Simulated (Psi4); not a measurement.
Someone meant to run MN15/def2-SVP (Psi4) on silver atom (Ag), doublet (core potentials on Ag).

The Psi4 input:
```
memory 2 GB

molecule mol {
0 2
  Ag    0.000000    0.000000    0.000000
}

set basis def2-ssvp
set reference uks

energy('mn15')
print_variables()
```

It wrote (shortened):

```
Traceback (most recent call last):
  File "psi4", line 375, in <module>
  File "<string>", line 22, in <module>
  File "site-packages/psi4/driver/driver.py", line 533, in energy
  File "site-packages/psi4/driver/procrouting/proc.py", line 2760, in run_scf
  File "site-packages/psi4/driver/procrouting/proc.py", line 1934, in scf_helper
  File "site-packages/psi4/driver/p4util/python_helpers.py", line 229, in _core_wavefunction_build
  File "site-packages/psi4/driver/p4util/python_helpers.py", line 169, in _pybuild_basis
  File "site-packages/psi4/driver/qcdb/libmintsbasisset.py", line 722, in pyconstruct
  File "site-packages/psi4/driver/qcdb/libmintsbasisset.py", line 976, in construct

psi4.driver.qcdb.exceptions.BasisSetNotFound: BasisSet::construct: Unable to find a basis set for atom 1 for key BASIS among:
  Shell Entries: ['AG']
  Basis Sets: [('DEF2-SSVP', 'DEF2-SSVP', None)]
  File Path: tmpb7asxx_j, tmpb7asxx_j, basis
  Input Blocks:

Printing out the relevant lines from the Psithon --> Python processed input file:
      Ag    0.000000    0.000000    0.000000
    ""","mol")
    core.IO.set_default_namespace("mol")
    core.set_global_option("BASIS", "def2-ssvp")
    core.set_global_option("REFERENCE", "uks")
--> energy('mn15')
    print_variables()

!----------------------------------------------------------------------------------!
!                                                                                  !
!  BasisSet::construct: Unable to find a basis set for atom 1 for key BASIS among: !
!   Shell Entries: ['AG']                                                          !
!   Basis Sets: [('DEF2-SSVP', 'DEF2-SSVP', None)]                                 !
!   File Path: tmpb7asxx_j, !
!     tmpb7asxx_j,          !
!     basis                                          !
!   Input Blocks:                                                                  !
!                                                                                  !
!----------------------------------------------------------------------------------!

QcdbException BasisSetNotFound: BasisSet::construct: Unable to find a basis set for atom 1 for key BASIS among:
  Shell Entries: ['AG']
  Basis Sets: [('DEF2-SSVP', 'DEF2-SSVP', None)]
  File Path: tmpb7asxx_j, tmpb7asxx_j, basis
  Input Blocks:
```

Q: Find the mistake and give the fix.

A: The basis name is misspelt as def2-ssvp. The program stops before any SCF cycle: `psi4.driver.qcdb.exceptions.BasisSetNotFound: BasisSet::construct: Unable to find a basis set for atom 1 for key BASIS among:`. Mend: type def2-SVP.
```diff
-set basis def2-ssvp
+set basis def2-svp
 set reference uks
```
The mended run converges to -146.64008 Eh.
